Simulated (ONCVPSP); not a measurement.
thorium (Th): excitation energies, all-electron against ONCV

* Element: thorium (Th)
* Generator: ONCVPSP 4.0.1
* Type: optimised norm-conserving Vanderbilt (ONCV)
* Functional: PBE
* Relativity: scalar-relativistic
* Frozen core: [Xe] 4f14 5d10
* Valence charge: 12
* Reference configuration: 6s2 6p6 6d3 7s1
* Partial waves: 6s+7s: rc 1.95 bohr, ncon 3, nbas 8, qcut 5.2 1/bohr, 2 projectors; 6p: rc 2.50 bohr, ncon 4, nbas 7, qcut 6.7 1/bohr, 2 projectors, debl 0.7 Ha; 6d: rc 3.05 bohr, ncon 4, nbas 7, qcut 3 1/bohr, 2 projectors, debl 1.1 Ha; f scattering state at 0.18 Ha: rc 3.25 bohr, ncon 3, nbas 7, qcut 3.7 1/bohr, 2 projectors, debl 2.3 Ha
* Local potential: polynomial inside 1.90 bohr (lpopt 3, dvloc0 1 Ha)
* Core correction: none

In the p channel the program set the typed energies aside and used -0.823, 0.250 Ha. In the f channel the program set the typed energies aside and used -0.104, 2.196 Ha.

Energies are relative to the spin-unpolarised reference configuration 6s2 6p6 6d3 7s1; without spin polarisation the order of configurations can differ from experiment.

```csv
valence configuration,charge,ΔE all-electron (eV),error AE − PS (meV)
6s2 6p6 6d2 7s2,0,-1.418,+0.3
6s2 6p6 6d2 7s1,+1,5.468,+0.4
6s2 6p6 6d2 7s0,+2,17.652,-1.1
6s2 6p6 6d2 7s0 7p1,+1,9.482,+1.4
```

Time and hardware: the ONCVPSP run behind this took 8.4 s of wall time on one thread (processor not recorded).
